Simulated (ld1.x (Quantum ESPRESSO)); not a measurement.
## LDA (PZ) PAW dataset for antimony, scalar-relativistic all-electron reference.

```
Element                 : antimony
Generator               : ld1.x (Quantum ESPRESSO) 7.5
Type                    : PAW
Functional              : LDA (PZ)
Relativity              : scalar-relativistic
Frozen core             : [Kr]
Valence charge          : 15
Reference configuration : 4d10 5s2 5p3
Partial waves           : 5s (bound): rcut 1.60, rcutus 2.10 bohr; 5s channel at 3 Ry: rcut 1.60, rcutus 2.10 bohr; 5p (bound): rcut 1.55, rcutus 2.15 bohr; 5p channel at 1 Ry: rcut 1.55, rcutus 2.15 bohr; 4d (bound): rcut 1.30, rcutus 1.50 bohr; 4d channel at -1.45 Ry: rcut 1.30, rcutus 1.50 bohr
Local potential         : all-electron potential smoothed inside 1.80 bohr (lloc = -1)
Core correction         : a·sin(br)/r model core, default radius (core density twice the valence density)
Augmentation charge     : PSQ, inside the norm-conserving radii
```

Calculated quality:

| Property | Result |
| --- | --- |
| Cutoffs needed | 70 Ry and 110 Ry (the cutoffs (Ry, on a coarse ladder) from which the occupation-weighted sum of valence levels, in a spherical-Bessel basis at the reference potential, stays within 10 and 1 mRy of its value at 400 Ry) |
| Ghost test | no extra level below or beside the all-electron valence levels (s, p, d, f tested) (spherical-Bessel basis up to 400 Ry, 20 bohr box) |
| Configuration tests | test run stopped at test 4 of 9 (negative rho) |
| Lowest eigenvalue of the overlap operator | 0.51 (p channel) |
| Density cutoff estimated by the generator | 271 Ry |

Generation and tests took about 1.8 s on one core of a shared server CPU.
